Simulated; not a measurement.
## Which method gave which barrier?

Saddle point of C2H10AlN, singlet (C₂H₇N (CNC) + AlH₃ → C₂H₈AlN ([CH3][N]([CH3])[AlH2]) + H₂; bonds formed: H2–H5; dative contacts that become bonds: Al1–N6; bonds broken: Al1–H2, H5–N6), PBE0-D4/def2-TZVP structure:

```tsv
atom	x (Å)	y (Å)	z (Å)
Al1	-0.2760	-1.7014	0.3225
H2	-1.9854	-1.0638	0.0998
H3	-0.0040	-2.6637	-0.9074
H4	-0.1577	-2.1153	1.8480
H5	-1.3588	-0.3302	-0.0168
N6	0.0223	0.1357	-0.0286
C7	0.3182	1.0618	1.0412
C8	0.4718	0.5915	-1.3246
H9	1.3989	1.1695	1.2045
H10	-0.0851	2.0592	0.8265
H11	-0.1232	0.7135	1.9779
H12	0.1481	-0.1029	-2.1044
H13	1.5675	0.6632	-1.3777
H14	0.0633	1.5829	-1.5611
```

Basis: def2-TZVPP, with def2-QZVPP for the basis limit; cores frozen in the correlated methods. B3LYP uses VWN-RPA correlation. Extrapolation: Hartree–Fock as exp(−7.88 √X), correlation as X^−2.97. Four methods, as single points on the PBE0-D4 structures, gave these electronic barriers from the start structure: 29.69, 32.79, 36.20, 46.21 kcal/mol.

(1) The methods were, in alphabetical order, B3LYP-D4, BLYP-D4, CCSD(T), HF. Which gave which? (A judgement: the text doesn't fix the answer.)

No T1 diagnostic of these runs exceeds 0.013.

Answers

(1) Computed: BLYP-D4 29.69; B3LYP-D4 32.79; CCSD(T) 36.20; HF 46.21 kcal/mol. For comparison, CCSD(T) at an estimated basis limit (MP2 extrapolated from triple and quadruple zeta, plus CCSD(T) − MP2 in triple zeta) gives 35.54 kcal/mol.

The step is the kind of exchange with an N–H group that builds nitride films in atomic layer and chemical vapour deposition.

Labels in which every atom is bracketed show which atoms are joined, not bond orders.

For scale, one of the runs: CCSD(T)/def2-TZVPP, 275 basis functions, launched by `dft run in.yaml --threads 4 --pin off --events-out ev --progress --plain --max-ram 9574MiB`. The run took 86 s on 4 CPU threads of an Intel Xeon Platinum 8488C (shared host), with 7.4 GiB of host memory at its peak.
